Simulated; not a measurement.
Species: Ac+. Configuration: [Hg] 6p5 7s2 6d1 (not the ground configuration).

Calculated with a radial shooting solver on a logarithmic mesh with Libxc functionals: Dirac Kohn-Sham, LDA (Slater exchange, Perdew-Wang correlation), spin-unpolarised, spherical densities, finite nucleus; open shells fill j = l - 1/2 first; Fermi nuclear charge, rms radius 5.6697 fm.

Energy parts (Ry):
part                        energy
total                  -51519.0295
kinetic                 61951.0303
electron-nucleus      -131906.4101
Hartree                 19309.8861
exchange-correlation     -873.5358

Orbitals (lengths in bohr, moments of r in powers of bohr):
orbital,occ.,eigenvalue (Ry),<1/r>,<r^4>,small-component weight
1s1/2,2,-7841.368,115.5,2.342e-07,1.18e-01
2s1/2,2,-1446.897,29.01,0.00003230,2.76e-02
2p1/2,2,-1395.272,28.99,0.00001861,2.77e-02
2p3/2,4,-1156.688,21.93,0.00003337,2.38e-02
3s1/2,2,-361.2580,10.59,0.001153,9.41e-03
3p1/2,2,-337.4860,10.51,0.0009816,9.38e-03
3p3/2,4,-283.0205,8.645,0.001504,8.21e-03
3d3/2,4,-244.3148,8.551,0.0009608,8.10e-03
3d5/2,6,-233.0666,8.162,0.001088,7.80e-03
4s1/2,2,-90.20673,4.533,0.02391,3.37e-03
4p1/2,2,-79.56110,4.428,0.02454,3.27e-03
4p3/2,4,-65.58948,3.782,0.03643,2.82e-03
4d3/2,4,-48.33543,3.600,0.03917,2.61e-03
4d5/2,6,-45.74395,3.463,0.04380,2.50e-03
4f5/2,6,-23.10896,3.180,0.05059,2.16e-03
4f7/2,8,-22.45613,3.129,0.05347,2.11e-03
5s1/2,2,-19.92174,1.985,0.4599,1.04e-03
5p1/2,2,-15.89479,1.873,0.5655,9.51e-04
5p3/2,4,-12.73719,1.636,0.8522,8.00e-04
5d3/2,4,-6.84217,1.405,1.568,6.14e-04
5d5/2,6,-6.38494,1.355,1.777,5.81e-04
6s1/2,2,-3.64298,0.8346,11.31,2.49e-04
6p1/2,2,-2.50216,0.7380,18.51,1.99e-04
6p3/2,3,-1.97793,0.6448,29.88,1.59e-04
7s1/2,2,-0.73092,0.3314,377.1,4.57e-05
6d3/2,1,-0.70242,0.4363,156.0,7.33e-05
6d5/2,0,-0.66150,0.4188,181.2,6.78e-05
7p1/2,0,-0.48898,0.2760,776.0,3.22e-05
7p3/2,0,-0.41622,0.2483,1158,2.71e-05
7d3/2,0,-0.16633,0.1625,7767,1.34e-05
7d5/2,0,-0.15990,0.1580,8783,1.28e-05

The highest occupied level is 6d3/2 at -9.557 eV. The electron density at the nucleus is 4.825e+06 e/bohr^3.

Cost: the run behind this took 0.32 s on one thread (processor not recorded).
